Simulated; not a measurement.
Born–Oppenheimer molecular dynamics of GaH4N (6 atoms, charge 0, multiplicity 1). It starts at the highest image of a converged band. Of that band: Neighbouring images differ by up to 1.3 eV, so the band resolves the path poorly. A vibrational analysis at the climbing image gives one clearly imaginary mode, 1113i cm⁻¹: a first-order saddle point.

All numbers below come from an electronic-structure code, RKS PBE-D4/def2-SVPD.

```yaml
ensemble: NVE (velocity Verlet)
time_step: 0.5 fs
steps_asked: 200
starting_velocities_drawn_for: 300 K
seed: 7441
```

First frame:

```xyz
6
Properties=species:S:1:pos:R:3
Ga -0.421 -0.685 0.151
H 1.396 -0.166 0.651
N -0.246 0.935 -0.546
H 1.014 0.547 0.158
H -0.804 -2.103 0.671
H -0.940 1.472 -1.084
```

Problem. How far do the bonds stretch over the last three quarters of this one trajectory? (Pairs bonded in most of those frames.)

Solution. 
```
  bond  mean (Å)  spread (Å)  shortest  longest
Ga1–N3     1.722       0.032      1.67     1.78
Ga1–H5     1.554       0.015      1.52     1.58
 H2–H4     0.772       0.017      0.75     0.81
 N3–H6     1.033       0.019      1.00     1.07
```

Mean temperature of the second half: 852 K. The conserved energy stayed within 0.095 meV per atom of its start (net change 0.038 meV per atom), so the integration is sound. The kinetic energy rose, since the run started high on the potential surface and went downhill. It ends in pieces (GaH2N + H2), so much of that is their flight and rotation, not heat. A run of 0.1 ps of so small a system gives no equilibrium averages. The orbitals stay closed-shell, which can raise the energy where a bond breaks towards radicals; this wasn't checked here.

Run time: 5.4 min on 2 threads of Arm Neoverse N1 (shared host), peak memory 0.15 GiB.
